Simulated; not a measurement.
Nudged elastic band run: C₂H₃BCl₂O

input.yaml

```yaml
crystal:
  periodic: [false, false, false]
  atoms:
    - { symbol: Cl, position_ang: [-1.340118, -1.569413, 1.414697] }
    - { symbol: C, position_ang: [-0.8939, -0.16154, 0.371716] }
    - { symbol: Cl, position_ang: [-2.20916, 1.07901, 0.389588] }
    - { symbol: B, position_ang: [0.560265, 0.415316, 0.636252] }
    - { symbol: C, position_ang: [0.827894, -0.055237, -0.847668] }
    - { symbol: O, position_ang: [-0.55429, -0.550694, -0.922545] }
    - { symbol: H, position_ang: [1.128842, 0.937657, 1.549661] }
    - { symbol: H, position_ang: [1.556132, -0.871016, -1.005719] }
    - { symbol: H, position_ang: [1.012833, 0.729617, -1.602983] }
basis:
  gaussian: { orbitals: def2-SVP }
hamiltonian:
  xc: b3lyp
neb:
  order_check: false
  images: 7
  f_tol: 0.05
  max_iterations: 38
  final_atoms:
    - { symbol: Cl, position_ang: [-1.57322643, -1.41279329, 1.15130876] }
    - { symbol: C, position_ang: [-0.74693968, -0.04921277, 0.39609779] }
    - { symbol: Cl, position_ang: [-1.91845167, 1.27047089, 0.03837573] }
    - { symbol: B, position_ang: [0.75527366, 0.32402438, 0.83211151] }
    - { symbol: C, position_ang: [1.2151454, -0.09785537, -0.46289934] }
    - { symbol: O, position_ang: [-0.22551996, -0.53334717, -0.97893719] }
    - { symbol: H, position_ang: [1.19221755, 0.74471576, 1.86261919] }
    - { symbol: H, position_ang: [1.96922154, -0.3698057, -1.19773679] }
    - { symbol: H, position_ang: [-0.57922241, 0.07750326, -1.65794068] }
  initial_path:
    images:
      - { positions_ang: [[-1.340118, -1.569413, 1.414697], [-0.8939, -0.16154, 0.371716], [-2.20916, 1.07901, 0.389588], [0.560265, 0.415316, 0.636252], [0.827894, -0.055237, -0.847668], [-0.55429, -0.550694, -0.922545], [1.128842, 0.937657, 1.549661], [1.556132, -0.871016, -1.005719], [1.012833, 0.729617, -1.602983]] }
      - { positions_ang: [[-1.31335976, -1.55719557, 1.38314128], [-0.87665868, -0.13603559, 0.35352863], [-2.19710158, 1.09735787, 0.34024893], [0.57982121, 0.45889843, 0.66681408], [0.84283358, -0.01720762, -0.82329674], [-0.51141197, -0.51650688, -0.93386265], [1.14802933, 0.83291323, 1.60427662], [1.59366735, -0.82049082, -0.94617419], [0.82267851, 0.61196694, -1.66167696]] }
      - { positions_ang: [[-1.28660152, -1.54497813, 1.35158557], [-0.85941736, -0.11053118, 0.33534125], [-2.18504316, 1.11570574, 0.29090987], [0.59937743, 0.50248086, 0.69737616], [0.85777316, 0.02082177, -0.79892548], [-0.46853395, -0.48231976, -0.9451803], [1.16721667, 0.72816946, 1.65889223], [1.63120271, -0.76996564, -0.88662939], [0.63252402, 0.49431689, -1.72037092]] }
      - { positions_ang: [[-1.25984328, -1.5327607, 1.32002985], [-0.84217605, -0.08502677, 0.31715388], [-2.17298473, 1.13405361, 0.2415708], [0.61893364, 0.54606329, 0.72793825], [0.87271275, 0.05885115, -0.77455422], [-0.42565592, -0.44813264, -0.95649795], [1.186404, 0.6234257, 1.71350785], [1.66873806, -0.71944046, -0.82708458], [0.44236953, 0.37666683, -1.77906488]] }
      - { positions_ang: [[-1.23308504, -1.52054327, 1.28847413], [-0.82493473, -0.05952236, 0.29896651], [-2.16092631, 1.15240148, 0.19223174], [0.63848986, 0.58964572, 0.75850033], [0.88765233, 0.09688054, -0.75018296], [-0.38277789, -0.41394553, -0.9678156], [1.20559133, 0.51868193, 1.76812347], [1.70627341, -0.66891528, -0.76753978], [0.25221504, 0.25901677, -1.83775884]] }
      - { positions_ang: [[-1.31812039, -1.49360577, 1.25418279], [-0.80543597, -0.05694497, 0.32324933], [-2.10030765, 1.18191883, 0.15376774], [0.66768581, 0.52324039, 0.77690313], [0.9695256, 0.04819656, -0.67836205], [-0.34346341, -0.44379594, -0.970596], [1.20224789, 0.57519039, 1.7917474], [1.77201045, -0.59413789, -0.87508903], [0.04435568, 0.21363839, -1.7928043]] }
      - { positions_ang: [[-1.40315574, -1.46666828, 1.21989145], [-0.78593721, -0.05436757, 0.34753215], [-2.03968899, 1.21143619, 0.11530373], [0.69688176, 0.45683505, 0.79530592], [1.05139887, -0.00048741, -0.60654115], [-0.30414893, -0.47364635, -0.97337639], [1.19890444, 0.63169885, 1.81537133], [1.83774748, -0.51936049, -0.98263828], [-0.16350368, 0.16826002, -1.74784976]] }
      - { positions_ang: [[-1.48819108, -1.43973078, 1.1856001], [-0.76643844, -0.05179017, 0.37181497], [-1.97907033, 1.24095354, 0.07683973], [0.72607771, 0.39042971, 0.81370872], [1.13327213, -0.04917139, -0.53472025], [-0.26483445, -0.50349676, -0.97615679], [1.19556099, 0.6882073, 1.83899526], [1.90348451, -0.4445831, -1.09018754], [-0.37136305, 0.12288164, -1.70289522]] }
      - { positions_ang: [[-1.57322643, -1.41279329, 1.15130876], [-0.74693968, -0.04921277, 0.39609779], [-1.91845167, 1.27047089, 0.03837573], [0.75527366, 0.32402438, 0.83211151], [1.2151454, -0.09785537, -0.46289934], [-0.22551996, -0.53334717, -0.97893719], [1.19221755, 0.74471576, 1.86261919], [1.96922154, -0.3698057, -1.19773679], [-0.57922241, 0.07750326, -1.65794068]] }
```

Command:

```bash
$ dft run input.yaml --threads 2 --pin off --max-ram 3072MiB --backend cpu --events-out ev --progress --plain --runs-dir out
```

Output, in part (warnings, iteration lines, the closing report on the highest movable image, with atoms numbered from 0):

```
NEB end point (image 0): max|allowed force component| = 1.960e-2 eV/Å (the criterion of neb.relax_end_points is 1.000e-2)
NEB end point (image 8): max|allowed force component| = 1.290e-2 eV/Å (the criterion of neb.relax_end_points is 1.000e-2)
NEB iter   1: max|band force component| = 5.450e0 eV/Å  barrier→ = 4.1384 eV  barrier← = 2.3856 eV  Δτ_max = 0.1913 Å  (249 SCF iters)
NEB iter   2: max|band force component| = 3.265e0 eV/Å  barrier→ = 3.2466 eV  barrier← = 1.4938 eV  Δτ_max = 0.2000 Å  (217 SCF iters)
NEB iter   3: max|band force component| = 1.787e0 eV/Å  barrier→ = 2.5642 eV  barrier← = 0.8114 eV  Δτ_max = 0.1886 Å  (225 SCF iters)
NEB iter   4: max|band force component| = 5.877e-1 eV/Å  barrier→ = 2.4271 eV  barrier← = 0.6743 eV  Δτ_max = 0.0593 Å  (218 SCF iters)
NEB iter   5: max|band force component| = 1.118e0 eV/Å  barrier→ = 2.4093 eV  barrier← = 0.6565 eV  CI = image 5  Δτ_max = 0.1994 Å  (223 SCF iters)
NEB iter   6: max|band force component| = 1.013e0 eV/Å  barrier→ = 2.6217 eV  barrier← = 0.8689 eV  CI = image 5  Δτ_max = 0.0997 Å  (221 SCF iters)
NEB iter   7: max|band force component| = 3.674e-1 eV/Å  barrier→ = 2.5990 eV  barrier← = 0.8463 eV  CI = image 5  Δτ_max = 0.0256 Å  (218 SCF iters)
NEB iter   8: max|band force component| = 1.493e-1 eV/Å  barrier→ = 2.5963 eV  barrier← = 0.8436 eV  CI = image 5  Δτ_max = 0.0345 Å  (217 SCF iters)
NEB iter   9: max|band force component| = 1.351e-1 eV/Å  barrier→ = 2.5937 eV  barrier← = 0.8409 eV  CI = image 5  Δτ_max = 0.0237 Å  (222 SCF iters)
NEB iter  10: max|band force component| = 7.262e-2 eV/Å  barrier→ = 2.5937 eV  barrier← = 0.8409 eV  CI = image 5  Δτ_max = 0.0058 Å  (219 SCF iters)
NEB iter  11: max|band force component| = 2.621e-2 eV/Å  barrier→ = 2.5935 eV  barrier← = 0.8408 eV  CI = image 5  Δτ_max = 0.0000 Å  (383 SCF iters)
Total energy: -29876.31634283 eV, -1097.9343747044 hartree
Atom 0 at    -1.336677    -1.490855     1.211745 Å, force     0.004195    -0.002920     0.002722 eV/Å
Atom 1 at    -0.847825    -0.040583     0.281963 Å, force     0.004798     0.002396    -0.005222 eV/Å
Atom 2 at    -2.170379     1.154218     0.205282 Å, force     0.000164     0.003360     0.000501 eV/Å
Atom 3 at     0.637774     0.380679     0.712746 Å, force    -0.010596    -0.000026     0.001913 eV/Å
Atom 4 at     1.167817    -0.080279    -0.585508 Å, force     0.005601    -0.013311    -0.010381 eV/Å
Atom 5 at    -0.497274    -0.486926    -1.055285 Å, force     0.009354     0.002543     0.003774 eV/Å
Atom 6 at     1.088612     0.866192     1.707700 Å, force    -0.001260    -0.002603    -0.006050 eV/Å
Atom 7 at     1.857654    -0.731057    -1.123166 Å, force    -0.008027     0.006560     0.009404 eV/Å
Atom 8 at     0.188796     0.382312    -1.372477 Å, force    -0.004229     0.004000     0.003339 eV/Å
Dipole moment:     0.291811     0.032750    -0.155996 e Å
```

The forces met the threshold. A structure lower than the first end lies on the path between it and the top, so the climb from that side starts below the end, which may itself be a saddle point or a shallow side well. Neighbouring images differ by up to 1.2 eV, so the band resolves the path poorly. A vibrational analysis at the climbing image gives one clearly imaginary mode, 1438i cm⁻¹: a first-order saddle point. The orbitals stay closed-shell, which can raise the energy where a bond breaks towards radicals; this wasn't checked here.

Final band (atoms are numbered from 1 in the order of the input):

```
image  path coordinate (Å)  energy (eV)  C5–H9 (Å)  O6–H9 (Å)
    0                 0.00         0.00       1.10       2.13
    1                 0.37        -0.01       1.10       2.15
    2                 0.74         0.00       1.10       2.12
    3                 1.10         0.45       1.09       1.86
    4                 1.47         1.69       1.12       1.53
    5                 1.84         2.59       1.34       1.15
    6                 2.28         2.14       1.80       0.98
    7                 2.71         1.81       2.08       0.98
    8                 3.15         1.75       2.16       0.98
```

Run time: 4.7 min on 2 threads of AMD EPYC 7R13 Processor (Zen 3) (shared host), peak memory 0.29 GiB.
